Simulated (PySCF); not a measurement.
# Ionisation energy of Po⁴⁶⁺ by level of theory

Po⁴⁶⁺ [Kr] 4d2 (3F) → Po⁴⁷⁺ [Kr] 4d1 (2D), as a difference of total energies. Calculation: PySCF 2.14, in an uncontracted even-tempered set (18 s from 5.6 bohr⁻², ratio 2.5; 14 p from 7.3 bohr⁻², ratio 2.5; 8 d from 7.3 bohr⁻², ratio 2.5; 4 f from 30 bohr⁻², ratio 2.7; 3 g from 45 bohr⁻², ratio 2.7); scalar relativity by spin-free X2C-1e. The calculations carry no spin-orbit coupling.

| method | ionisation energy (eV) |
| --- | --- |
| UHF | 2395.5 |
| TPSS | 2397.2 |
| TPSSh | 2397.2 |

Spin-orbit coupling is strong in these open shells (close to jj coupling). The scalar numbers leave it out and a first-order estimate fails, so it can dominate the gap to the real levels.

Breit and QED terms and the two-electron picture change are absent.

For comparison: 2414 ± 4 eV (theoretical estimate listed by NIST; NIST Atomic Spectra Database, ionization energies).
